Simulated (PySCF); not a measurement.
pent-4-yn-2-one (C5H6O), SMILES C#CCC(C)=O. Atoms are numbered in the order given.

```xyz
12

C      2.1843     1.0664     0.9785
C      1.4882     0.2468     0.4124
C      0.6410    -0.7171    -0.2674
C     -0.8537    -0.3583    -0.4191
C     -1.4189     0.6799     0.5102
O     -1.5130    -0.9391    -1.2494
H      2.8055     1.7870     1.4774
H      1.0174    -0.9443    -1.2790
H      0.6564    -1.6816     0.2763
H     -2.5063     0.7440     0.3793
H     -1.1618     0.4462     1.5561
H     -0.9522     1.6557     0.2970
```

Geometry optimised at r2SCAN-D4/def2-SVP. One conformer was computed; it need not be the lowest.

Two levels are set side by side: PBE/pcSseg-1 (PySCF) and HF/pcSseg-1 (PySCF). GIAO shifts against H2O (¹⁷O), TMS (¹H), TMS (¹³C) at the same level; non-relativistic, no solvent, atoms listed together averaged. Differences are taken from unrounded values.

| quantity | PBE |
|---|---|
| δ(¹³C) of C1 (ppm) | 78.6 |
| δ(¹³C) of C2 (ppm) | 83.3 |
| δ(¹³C) of C3 (ppm) | 39.2 |
| δ(¹³C) of C4 (ppm) | 207.9 |
| δ(¹³C) of C5 (ppm) | 33.8 |
| δ(¹⁷O) of O6 (ppm) | 680.6 |
| δ(¹H) of H7 (ppm) | 2.35 |

### Question
These are the PBE values. What does HF give? (The exact figures need the calculation; the answer reports its results.)

### Answer

```csv
quantity,HF,PBE minus HF
δ(¹³C) of C1 (ppm),85.5,-6.9
δ(¹³C) of C2 (ppm),82.3,1.1
δ(¹³C) of C3 (ppm),31.9,7.4
δ(¹³C) of C4 (ppm),209.4,-1.6
δ(¹³C) of C5 (ppm),30.5,3.4
δ(¹⁷O) of O6 (ppm),670.7,9.9
δ(¹H) of H7 (ppm),3.06,-0.71
```

Rough cost on one machine, each run with all the roots and properties that it gave: HF against PBE within a factor of 2.
